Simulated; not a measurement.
Program: an electronic-structure code.

Input:

```yaml
crystal:
  periodic: [false, false, false]
  atoms:
    - { symbol: W, position_ang: [0.064698, 0.27534, 0.200196] }
    - { symbol: F, position_ang: [-0.22829, -0.369713, 1.975197] }
    - { symbol: H, position_ang: [1.343636, -0.555056, -0.533886] }
    - { symbol: Cl, position_ang: [-0.330879, 2.311473, -0.845687] }
    - { symbol: H, position_ang: [-1.513621, -0.182748, -0.132952] }
    - { symbol: H, position_ang: [-0.301983, -1.320039, -0.120029] }
    - { symbol: H, position_ang: [-0.299272, -0.193542, -1.365037] }
    - { symbol: O, position_ang: [1.617635, 1.409327, 1.506626] }
    - { symbol: H, position_ang: [2.44979, 1.809518, 1.216102] }
    - { symbol: H, position_ang: [1.750187, 1.013138, 2.382171] }
basis:
  gaussian: { orbitals: def2-SVP }
hamiltonian:
  xc: b3lyp
  dispersion: d4
neb:
  order_check: false
  images: 5
  f_tol: 0.05
  max_iterations: 8
  final_atoms:
    - { symbol: W, position: [0.17136742, 0.33452166, 0.07828853] }
    - { symbol: F, position: [-0.31164764, 1.27897403, 2.34353879] }
    - { symbol: H, position: [1.47861688, -0.25123016, -0.78268546] }
    - { symbol: Cl, position: [-1.10417894, 2.15620914, -0.56120613] }
    - { symbol: H, position: [-0.82589741, -0.82339236, 0.8078013] }
    - { symbol: H, position: [0.01782102, -1.17021531, -0.64710076] }
    - { symbol: H, position: [0.17763053, 0.2846358, -1.58661182] }
    - { symbol: O, position: [1.69230654, 0.65229144, 1.24366617] }
    - { symbol: H, position: [2.6140493, 0.51657086, 0.99277774] }
    - { symbol: H, position: [0.6418333, 1.2193329, 2.39423261] }
  initial_path: idpp
```

Launched with:

```bash
$ dft run input.yaml --threads 2 --pin off --max-ram 3072MiB --backend cpu --events-out ev --progress --plain --runs-dir out
```

Q: What happens when this is run?

A: The program refused the input.

```
Error: 10 input errors — fix all and re-run
  1. invalid value for `neb.final_atoms`: atom 0 takes position alone, and under basis.gaussian position_ang alone
  2. invalid value for `neb.final_atoms`: atom 1 takes position alone, and under basis.gaussian position_ang alone
  3. invalid value for `neb.final_atoms`: atom 2 takes position alone, and under basis.gaussian position_ang alone
  4. invalid value for `neb.final_atoms`: atom 3 takes position alone, and under basis.gaussian position_ang alone
  5. invalid value for `neb.final_atoms`: atom 4 takes position alone, and under basis.gaussian position_ang alone
  6. invalid value for `neb.final_atoms`: atom 5 takes position alone, and under basis.gaussian position_ang alone
  7. invalid value for `neb.final_atoms`: atom 6 takes position alone, and under basis.gaussian position_ang alone
  8. invalid value for `neb.final_atoms`: atom 7 takes position alone, and under basis.gaussian position_ang alone
  9. invalid value for `neb.final_atoms`: atom 8 takes position alone, and under basis.gaussian position_ang alone
 10. invalid value for `neb.final_atoms`: atom 9 takes position alone, and under basis.gaussian position_ang alone
```

Time and hardware: the B3LYP-D4/def2-SVP path search behind this (10 atoms in its input) lasted 0.02 s of wall time on 2 threads of Arm Neoverse V2. The host was shared, so the time is rough. The program was a development build.
